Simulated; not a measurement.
Calculated with an electronic-structure code (gas phase, PBE0-D4/def2-TZVP geometries, no zero-point term in ΔE). CBS: MP2 limit from def2 TZ/QZ plus the TZ coupled-cluster correction, frozen cores. Functionals use def2-TZVPP. Each species was taken in one conformer, which may not be the lowest.

Consider the isomerisation: `CN[SiH2]BN` → `CB[SiH](N)N`.

CCSD(T)/CBS gives +5.1 kJ/mol.

Task: Another level gave +16.3 kJ/mol. Which?
A. LC-ωPBE/def2-TZVPP
B. LDA (SPW92)/def2-TZVPP
C. revPBE-D4/def2-TZVPP
D. r2SCAN0/def2-TZVPP

Result: C. revPBE-D4 16.3, r2SCAN0 5.6, LDA (SPW92) 23.5, LC-ωPBE 10.3 kJ/mol.

Task: What do rigid-rotor, harmonic-oscillator terms from PBE0-D4/def2-TZVP frequencies (298.15 K, 1 bar) make of the CCSD(T)/CBS value? (Estimate.)

Result: Computed: ΔZPE = -7.7 kJ/mol, ΔH = +0.8 kJ/mol, ΔS = 25 J/(mol·K), ΔG = -6.5 kJ/mol. Modes under 50 cm⁻¹ make the entropy rough.

Largest T1 diagnostic among the species: 0.012.

In def2-TZVPP, CCSD(T) changes the Hartree–Fock value by +8.9 kJ/mol (the triples alone add +2.6 kJ/mol) and MP2 changes it by +4.8 kJ/mol. From PBE to PBE0 (25 % exact exchange), in def2-TZVPP and without D4, ΔE moves by −3.9 kJ/mol. At CCSD(T), def2-SVP lies +50.4 kJ/mol from the extrapolated value and def2-TZVPP +6.7 kJ/mol.

CCSD(T)/CBS has its own doubt, a few kJ/mol and more with outer-core shells, so smaller differences from it don't rank the levels.

Wall times of runs on species here (14 atoms): PBE-D4/def2-TZVPP single point (2 runs), 2.1 to 2.5 s each; revPBE-D4/def2-TZVPP single point (2 runs), 1.7 to 11 s each; PBE0-D4/def2-TZVP relaxation (2 runs), 24 to 60 s each; PBE0-D4/def2-TZVP vibrational analysis (2 runs), 2.5 to 9.6 min each. They ran on 4 threads of Arm Neoverse V2 or Intel Xeon Platinum 8488C (where recorded). Some hosts were shared, so the times are rough. The program was a development build.
